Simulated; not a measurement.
`FC(F)(F)C[O][SnH3]`. Total charge 0; spin multiplicity 1. Sn takes the def2 core potential. The structure was optimised at the PBE0-D4/def2-TZVP level. It is one conformer, not always the lowest.

```xyz
12

F     2.682    1.310   -0.167
C     1.808    0.585    0.550
F     1.581    1.239    1.691
F     2.400   -0.571    0.859
C     0.539    0.379   -0.252
O    -0.356   -0.368    0.496
Sn   -2.117   -0.876   -0.244
H     0.167    1.384   -0.503
H     0.844   -0.111   -1.189
H    -2.932    0.581   -0.599
H    -2.814   -1.771    1.015
H    -1.803   -1.781   -1.656
```

Task: What is the dipole moment at r2SCAN/def2-TZVPP? (Best estimate.)

Result: The calculation gave: 3.86 D, with components (-3.23, -0.58, -2.03) D in this frame, pointing from negative to positive charge.

Task: And with PBE, B3LYP, ωB97M-V? (Estimate.)

Result: The calculation gave: PBE 3.69 D, B3LYP 3.97 D, ωB97M-V 4.04 D.

Task: Give the Mulliken charges with r2SCAN, ωB97M-V, PBE in def2-TZVPP. (Estimate.)

Result: the program gave:
```csv
atom,r2SCAN,ωB97M-V,PBE
F1,-0.19,-0.18,-0.14
C2,0.49,0.45,0.38
F3,-0.18,-0.17,-0.13
F4,-0.18,-0.17,-0.13
C5,0.05,-0.07,-0.06
O6,-0.55,-0.53,-0.46
Sn7,0.76,0.66,0.71
H8,0.06,0.11,0.08
H9,0.06,0.11,0.08
H10,-0.11,-0.08,-0.11
H11,-0.10,-0.06,-0.09
H12,-0.11,-0.08,-0.11
```

B3LYP here is the variant with VWN-RPA as its local correlation; programs differ in this.

Wall-clock times of runs on this molecule (12 atoms): PBE0-D4/def2-TZVPP single point, 6.5 s; B97M-V/def2-TZVPP single point, 16 s; wB97M-V/def2-TZVPP single point, 20 s; PBE0-D4/def2-TZVP relaxation, 57 s; PBE0-D4/def2-TZVP vibrational analysis, 6.6 min. They ran on 4 threads of Arm Neoverse V1. The hosts were shared with other jobs. The program was a development build.
